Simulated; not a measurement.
Reactions of `[CH3][Nb]([NH2])(=[O])[Cl]`.

Computed with an electronic-structure code on PBE0-D4/def2-TZVP structures; ΔE is electronic, products minus reactants. CCSD(T)/CBS adds triple-zeta CCSD(T) − MP2 to the extrapolated MP2 energy (def2 sets, frozen cores). This one scheme is used for every species. DFT in def2-TZVPP. def2 core potentials past Kr. For Nb, Zr outer-core shells are correlated without core-valence functions, which leaves a few kJ/mol of doubt a bond. One conformer a species, not always the lowest.

```json
{"reaction": "`[CH3][Nb]([NH2])(=[O])[Cl]` + `[OH][Zr]12345678([F])([C@H]9[C@@H]1[C@@H]2[C@@H]3[C@H]94)[C@H]1[C@@H]5[C@@H]6[C@@H]7[C@H]18` → `[CH3][Nb]([NH2])(=[O])[OH]` + `[F][Zr]12345678([Cl])([C@H]9[C@@H]1[C@@H]2[C@@H]3[C@H]94)[C@H]1[C@@H]5[C@@H]6[C@@H]7[C@H]18`", "CCSD(T)/CBS(def2) (eV)": "-0.26"}
{"reaction": "`[CH3][Nb]([NH2])(=[O])[Cl]` + H₂O → `[CH3][Nb]([NH2])(=[O])[OH]` + HCl", "CCSD(T)/CBS(def2) (eV)": "0.40"}
{"reaction": "`[CH3][Nb]([NH2])(=[O])[Cl]` + H₂O → `[NH2][Nb](=[O])([OH])[Cl]` + CH₄", "CCSD(T)/CBS(def2) (eV)": "-1.39"}
{"reaction": "`[CH3][Nb]([NH2])(=[O])[Cl]` + `F[Si@H]1O[C@@H]1Cl` → `[NH2][Nb](=[O])([Cl])[Cl]` + `C[C@H]1O[Si@H]1F`", "CCSD(T)/CBS(def2) (eV)": "-2.09"}
{"reaction": "`[CH3][Nb]([NH2])(=[O])[Cl]` + HCl → `[NH2][Nb](=[O])([Cl])[Cl]` + CH₄", "CCSD(T)/CBS(def2) (eV)": "?"}
```

Question: Fill in the missing values. (Estimate.)

Answer: the program gave: `[CH3][Nb]([NH2])(=[O])[Cl]` + HCl → `[NH2][Nb](=[O])([Cl])[Cl]` + CH₄: -1.86 eV.

Largest T1 diagnostic: 0.022, for `[NH2][Nb](=[O])([OH])[Cl]`.

Wall times of runs on species here (2 to 24 atoms): PBE0-D4/def2-TZVPP single point (11 runs), 0.2 to 5.5 s each on 2 to 11 threads, plus one NVIDIA H100 GPU for 2 of the runs; CCSD(T)/def2-TZVPP single point (11 runs), 0.25 s to 7.3 min each on 2 to 11 threads, plus one NVIDIA H100 GPU for 2 of the runs. They ran on various AMD EPYC, Arm Neoverse and Intel Xeon processors (where recorded). Some hosts were shared, and the program was a development build.
